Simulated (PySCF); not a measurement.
Screening by computed properties: pick the candidate that meets the target.

All species are isolated and taken at one optimised geometry, non-relativistic unless stated; the electronic structure was computed with PySCF and density fitting.

Dipoles, sizes and rotational constants follow the conformer. The torsions of the flexible species, by atom-mapped SMILES:
- `[CH2:1]=[C:2]/[CH:3]=[CH:4]\[CH2:5][CH2:6][NH2:7]`: C3–C4–C5–C6 110°, C4–C5–C6–N7 174°, H–N7–C6–C5 62°, H–N7–C6–C5 -179°
- `[CH2:1]=[C:2]([CH3:3])[O:4][CH2:5][C:6]([F:7])[CH2:8][F:9]`: C1–C2–O4–C5 0°, C2–O4–C5–C6 175°, O4–C5–C6–F7 128°, C5–C6–C8–F9 -71°
- `[CH2:1][NH:2][CH2:3][C:4](=[CH2:5])[CH:6]=[CH2:7]`: C1–N2–C3–C4 -102°, N2–C3–C4–C5 -99°, C3–C4–C6–C7 0°
- `[CH2:1]=[CH:2]/[CH:3]=[CH:4]\[CH2:5][CH2:6][NH:7]`: C1–C2–C3–C4 177°, C3–C4–C5–C6 -101°, C4–C5–C6–N7 -179°, H–N7–C6–C5 -5°
- `[CH3:1][C@H:2]([NH2:3])/[CH:4]=[C:5]1\[CH:6][CH2:7]1`: C1–C2–C4–C5 16°, H–N3–C2–C1 178°, H–N3–C2–C1 -63°

Problem. Wanted: smallest rotational constant between 1.5 GHz and 1.6 GHz (GFN2-xTB) and isotropic g value above 2.0027 (unrestricted B3LYP/pcH-1, mean-field spin–orbit), at GFN2-xTB geometries. Which candidate meets both?
A. `C[C@H](N)/C=C1\[CH]C1` [radical]
B. `C=[C]/C=C\CCN` [radical]
C. `C=C(C)OC[C](F)CF` [radical]
D. `[CH2]NCC(=C)C=C` [radical]
E. `[H]/N=C1\[C@@H]([C](C1)C)C` [radical]
F. `C=C/C=C\CC[NH]` [radical]

Solution. D. Computed values:
| species | smallest rotational constant | isotropic g value |
| --- | --- | --- |
| C=C(C)OC[C](F)CF [radical] | 0.696 GHz | 2.00331 |
| C=C/C=C\CC[NH] [radical] | 1.027 GHz | 2.00448 |
| C=[C]/C=C\CCN [radical] | 1.082 GHz | 2.00238 |
| C[C@H](N)/C=C1\[CH]C1 [radical] | 1.408 GHz | 2.00253 |
| [CH2]NCC(=C)C=C [radical] | 1.555 GHz | 2.00276 |
| [H]/N=C1\[C@@H]([C](C1)C)C [radical] | 1.632 GHz | 2.00265 |

Time and hardware: 6 timed runs behind this (inputs of 17 to 18 atoms) took 35 s to 2 min of wall time each (median 69 s), on one thread of various AMD EPYC, Arm Neoverse and Intel Xeon processors. The hosts were shared, so the times are rough.
